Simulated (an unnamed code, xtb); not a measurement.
One start relaxed at several levels (xtb for GFN2-xTB, else the unnamed code in def2-TZVP; correlated levels with the program's default frozen cores; the unnamed code runs restricted): C2H7AlO (intended: SMILES CC[O][AlH2]), positions of C2 and O3 exchanged.

```xyz
11

C     -0.8406    -0.9930     1.2281
C     -0.4639     0.1408    -0.8369
O      0.1133    -0.1305     0.4157
Al     0.6847     1.1929    -1.8451
H     -1.0324    -1.9503     0.6985
H     -0.3946    -1.2139     2.2209
H     -1.8033    -0.4591     1.3765
H      1.0703    -0.6891     0.2984
H      0.2940     0.8125     0.9811
H      0.5972     2.7845    -1.7504
H      1.7754     0.5052    -2.7868
```
Charge 0, spin multiplicity 1.

MP2 started from a stationary point reached with PBE0-D3(BJ)/def2-TZVP. Bonds are judged by distance (1.2 times the sum of covalent radii, 1.32 for bridging hydrogen, 1.5 where pieces are held stiffly; atoms across a flat four-ring of two O, N, S or halogen bridges, and doubly bridged s-block atoms, are not joined).

```
level        first stationary point  lowering from it (kcal/mol)                                                                                         final structure  point group  Al–C bonds (Å)   C–O bonds (Å)  Al–H bonds (Å)  lowest mode (cm⁻¹)  rough cost (core-s, shared machine)
-----------  ----------------------  ---------------------------  ------------------------------------------------------------------------------------------------------  -----------  --------------  --------------  --------------  ------------------  -----------------------------------
GFN2-xTB                    minimum                          0.0  lost C–C, C–H, C–H, Al–H …; formed C–O, C–Al, C–H, C–H … (bonds: 1 Al–C, 2 Al–H, 1 Al–O, 5 C–H, 2 C–O)           Cs           2.153  1.411 to 1.528           1.539                 132                                    -
PBE0-D3(BJ)                 minimum                          0.0                 lost C–C, C–H, O–Al; formed C–O, C–Al, O–H (bonds: 1 Al–C, 2 Al–H, 4 C–H, 2 C–O, 1 H–O)           C1           1.852  1.443 to 1.520  1.592 to 1.598                  85                                  400
MP2                         minimum                          0.0                 lost C–C, C–H, O–Al; formed C–O, C–Al, O–H (bonds: 1 Al–C, 2 Al–H, 4 C–H, 2 C–O, 1 H–O)           C1           1.861  1.452 to 1.528  1.585 to 1.590                  86       800 (from a pre-relaxed start)
```

GFN2-xTB: Another start of this set ends 81.0 kcal/mol lower at this level (the intended structure, SMILES CC[O][AlH2]; C1).
PBE0-D3(BJ): Another start of this set ends 113.4 kcal/mol lower at this level (the intended structure, SMILES CC[O][AlH2]; C1).
MP2: Another start of this set ends 117.4 kcal/mol lower at this level (the intended structure, SMILES CC[O][AlH2]; C1).
